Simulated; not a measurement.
Values are calculated unless marked as measured or tabulated.
Question: All-electron atom: the nobelium ion No62+ in [Kr] 4d4 (the NIST ground configuration). Level of theory: scalar-relativistic Kohn-Sham, PBEsol, spin-polarised, spherical densities, finite nucleus; open shells are filled with parallel spins first (spin-orbit coupling, left out, can overturn this in heavy ions); Fermi nuclear charge, rms radius 5.9 fm (estimated from 0.836 A^(1/3) + 0.57 fm) (a radial shooting solver on a logarithmic mesh with Libxc functionals). Some entries of the table are withheld. Estimate them.

orbital,occ.,eigenvalue (eV),r(max) (bohr)
1s up,1,-153552.2,0.006636
1s down,1,-153552.0,0.006636
2s up,1,-32857.87,0.04085
2s down,1,-32850.98,0.04084
2p up,3,-26907.28,0.03612
2p down,3,-26901.04,0.03611
3s up,1,-11144.04,0.1160
3s down,1,-11139.98,0.1160
3p up,3,-9513.518,0.1212
3p down,3,-9509.032,0.1212
3d up,5,-8356.339,0.09934
3d down,5,-8350.035,0.09940
4s up,1,-5202.938,0.2474
4s down,1,-5185.626,0.2473
4p up,3,(1),0.2647
4p down,3,(2),0.2646
4d up,4,(3),0.2603
4d down,0,(4),0.2602

Answer: 
(1) 4p up eigenvalue (eV): -4610.216
(2) 4p down eigenvalue (eV): -4593.178
(3) 4d up eigenvalue (eV): -4150.383
(4) 4d down eigenvalue (eV): -4133.238

Run time: the calculation behind this took 0.2 s of wall time on one thread (processor not recorded).
